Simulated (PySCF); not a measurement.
C4H2ClF, SMILES C(=C/F)(/C#C)Cl. Heavy atoms are numbered as in [CH:1]#[C:2]/[C:3]([Cl:4])=[CH:5]\[F:6]. Hydrogens are named by the atom that carries them.

The structure is a stationary point at ωB97X-D3(BJ)/def2-SVP. The structure was generated by enumeration; whether it is a known compound was not checked.

All values below come from PySCF with PBE/def2-TZVP.

ESP charges are fitted to the potential on shells at 1.4 to 2.0 van der Waals radii. Atomic charges (e), one atom of each kind:

| atom | IAO | meta-Löwdin | ESP fit | Löwdin |
|---|---|---|---|---|
| C1 (CH) | -0.20 | -0.17 | -0.53 | -0.05 |
| C2 | -0.03 | -0.03 | 0.30 | -0.10 |
| C3 | -0.08 | -0.05 | -0.23 | -0.48 |
| Cl4 | 0.01 | -0.01 | -0.03 | 0.43 |
| C5 (CH) | 0.14 | 0.16 | 0.14 | -0.28 |
| F6 | -0.22 | -0.21 | -0.11 | 0.23 |
| H on C1 | 0.21 | 0.18 | 0.34 | 0.13 |
| H on C5 | 0.17 | 0.14 | 0.12 | 0.13 |

Q: Give the Mayer and Wiberg (Löwdin basis) orders of the bonds. (The exact figures need the calculation; the answer reports its results.)

A: 
| bond | Mayer | Wiberg |
|---|---|---|
| C1–C2 | 2.60 | 2.87 |
| C2–C3 | 1.23 | 1.33 |
| C3–Cl4 | 1.07 | 1.64 |
| C3–C5 | 1.69 | 1.90 |
| C5–F6 | 1.15 | 1.81 |
